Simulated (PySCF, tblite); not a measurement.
Isomers of C3H6Cl2OSi, one GFN2-xTB conformer each. Single-point energies are computed at PBE0/pcSseg-1 (PySCF, gas phase, no added dispersion term), electronic only.

```csv
SMILES,GFN2-xTB relative energy (kJ/mol)
O=CC[SiH2]C(Cl)Cl,412.2
CC(Cl)(Cl)[SiH2]C=O,440.0
C=COC[SiH](Cl)Cl,191.4
C=CO[Si@H](Cl)CCl,173.9
C=C[Si](Cl)(Cl)OC,105.6
C=C(C)O[SiH](Cl)Cl,0.0
```

Conformers: `[O:1]=[CH:2][CH2:3][SiH2:4][CH:5]([Cl:6])[Cl:7]` with O1–C2–C3–Si4 -1°, C2–C3–Si4–C5 -63°, C3–Si4–C5–Cl6 -54°; `[CH3:1][C:2]([Cl:3])([Cl:4])[SiH2:5][CH:6]=[O:7]` with C1–C2–Si5–C6 55°, C2–Si5–C6–O7 -30°; `[CH2:1]=[CH:2][O:3][CH2:4][SiH:5]([Cl:6])[Cl:7]` with C1–C2–O3–C4 -1°, C2–O3–C4–Si5 -179°, O3–C4–Si5–Cl6 65°; `[CH2:1]=[CH:2][O:3][Si@H:4]([Cl:5])[CH2:6][Cl:7]` with C1–C2–O3–Si4 166°, C2–O3–Si4–Cl5 175°, O3–Si4–C6–Cl7 -65°; `[CH2:1]=[CH:2][Si:3]([Cl:4])([Cl:5])[O:6][CH3:7]` with C1–C2–Si3–Cl4 -98°, C2–Si3–O6–C7 71°; `[CH2:1]=[C:2]([CH3:3])[O:4][SiH:5]([Cl:6])[Cl:7]` with C1–C2–O4–Si5 4°, C2–O4–Si5–Cl6 178°.

Problem. What does PBE0/pcSseg-1 give for the same structures?

Solution. 
| SMILES | PBE0/pcSseg-1 E (Eh) | PBE0/pcSseg-1 (kJ/mol) | GFN2-xTB (kJ/mol) | point group |
| --- | --- | --- | --- | --- |
| C=C(C)O[SiH](Cl)Cl | -1402.44802 | 0.0 | 0.0 | C1 |
| C=C[Si](Cl)(Cl)OC | -1402.44639 | 4.3 | 105.6 | C1 |
| C=COC[SiH](Cl)Cl | -1402.39398 | 141.9 | 191.4 | C1 |
| C=CO[Si@H](Cl)CCl | -1402.38960 | 153.4 | 173.9 | C1 |
| O=CC[SiH2]C(Cl)Cl | -1402.31797 | 341.4 | 412.2 | C1 |
| CC(Cl)(Cl)[SiH2]C=O | -1402.30184 | 383.8 | 440.0 | C1 |

Both levels put the same isomer lowest; measured from each level's own lowest isomer, the values differ by up to 101.3 kJ/mol (C=C[Si](Cl)(Cl)OC: 105.6 against 4.3). As drawn, the lowest has an Si–O bond and a C=C bond outside aromatic rings, which the highest lacks; the highest has a C=O bond and an Si–C bond, which the lowest lacks. Neighbours about 10 kJ/mol apart or less (C=C(C)O[SiH](Cl)Cl and C=C[Si](Cl)(Cl)OC) can change places with a better method, another conformer or zero-point energy.

Problem. Which frontier levels, dipoles and rotational constants go with these structures?

Solution. 
```csv
SMILES,"HOMO (eV, PBE0/pcSseg-1)",LUMO (eV),dipole (D),"A, B, C (MHz)"
C=C(C)O[SiH](Cl)Cl,-7.25,0.22,1.82,"1994, 1014, 732.1"
C=C[Si](Cl)(Cl)OC,-8.45,-0.90,2.93,"1350, 1275, 1086"
C=COC[SiH](Cl)Cl,-7.06,0.38,1.46,"2261, 767.3, 608.0"
C=CO[Si@H](Cl)CCl,-7.22,-0.05,0.66,"1385, 1145, 651.9"
O=CC[SiH2]C(Cl)Cl,-8.04,-1.14,3.57,"2136, 922.8, 807.6"
CC(Cl)(Cl)[SiH2]C=O,-7.34,-1.91,2.19,"2101, 1032, 913.4"
```

Problem. What happens when harmonic zero-point energies from GFN2-xTB frequencies are added?

Solution. 
| SMILES | ZPE (kJ/mol) | electronic (kJ/mol) | with ZPE (kJ/mol) |
| --- | --- | --- | --- |
| C=C(C)O[SiH](Cl)Cl | 223.1 | 0.0 | 0.0 |
| C=C[Si](Cl)(Cl)OC | 226.5 | 4.3 | 7.7 |
| C=COC[SiH](Cl)Cl | 221.3 | 141.9 | 140.2 |
| C=CO[Si@H](Cl)CCl | 219.3 | 153.4 | 149.6 |
| O=CC[SiH2]C(Cl)Cl | 209.1 | 341.4 | 327.5 |
| CC(Cl)(Cl)[SiH2]C=O | 208.1 | 383.8 | 368.9 |

The zero-point energies span 18.4 kJ/mol. The order is unchanged.

Wall time of the runs with 13 atoms in the input: PBE0/pcSseg-1 NMR shielding in PySCF (6 runs), 23 to 44 s each. They ran on one thread of various Arm Neoverse processors. The times give a sense of scale. The hosts were shared, so the times are rough.
